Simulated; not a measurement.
`C[SiH](F)[SiH2]F` + HCl → `C[SiH](F)[SiH2]Cl` + H–F at 700 K and 1 bar (ligand exchange at the Si–F bond).

Program: an electronic-structure code. Geometries: PBE0-D4/def2-TZVP. ΔE: electronic, gas phase. CCSD(T)/CBS adds triple-zeta CCSD(T) − MP2 to the extrapolated MP2 energy (def2 sets, frozen cores). This one scheme is used for every species. One conformer a species, not always the lowest.

```
            species  CCSD(T)/CBS energy (Eh)  H − E (kJ/mol)  S (J/(mol·K))
 `C[SiH](F)[SiH2]F`               -819.53717           266.8          503.9
                HCl               -460.38127            38.4          211.8
`C[SiH](F)[SiH2]Cl`              -1179.51385           265.7          516.5
                H–F               -100.39570            45.2          198.5
```

H − E and S are ideal-gas, rigid-rotor, harmonic terms from PBE0-D4/def2-TZVP, for one conformer and one mirror image of each species. 1 Eh = 2625.50 kJ/mol, R = 8.31446 J/(mol·K).

Q: By hand: ΔE, ΔH, ΔS and ΔG.

A: ΔE = (-1179.51385) + (-100.39570) − (-819.53717) − (-460.38127) = 0.00889 Eh = 23.3 kJ/mol. Δ(H − E) = 265.7 + 45.2 − 266.8 − 38.4 = 5.7, so ΔH = 29.0 kJ/mol. ΔS = 516.5 + 198.5 − 503.9 − 211.8 = -0.7 J/(mol·K). ΔG = 29.0 − 700 × (-0.7)/1000 = 29.5 kJ/mol.

Q: By hand: the equilibrium constant, and the temperature at which ΔG would vanish if ΔH and ΔS stayed fixed.

A: log₁₀ K = −ΔG/(RT ln 10) = -2.2. ΔH and −TΔS have one sign here, so there is no such temperature.

The number of gas molecules stays the same, so ΔS is small and ΔH decides. A doubt of 5 kJ/mol in ΔE shifts log₁₀ K by 0.4 here. Other conformers and mirror images would add mixing entropy, several J/(mol·K) or more a flexible species. Modes under 60 cm⁻¹, often nearly free rotors, make the harmonic entropy too high. These are equilibria of isolated gas molecules and say nothing of rates. Largest T1 diagnostic: 0.012 (customary marks: 0.02 for closed shells, 0.045 for open ones).

ΔS is within the doubt of such terms, so its sign, and with it that verdict, could turn.

Wall times of runs on species here (2 to 11 atoms): PBE0-D4/def2-TZVP relaxation (4 runs), 0.65 to 30 s each; PBE0-D4/def2-TZVP vibrational analysis (4 runs), 1.2 s to 2.2 min each. They ran on 2 to 4 threads of Arm Neoverse V1 or Intel Xeon at 2.8 GHz (where recorded). Some hosts were shared, so the times are rough. The program was a development build.
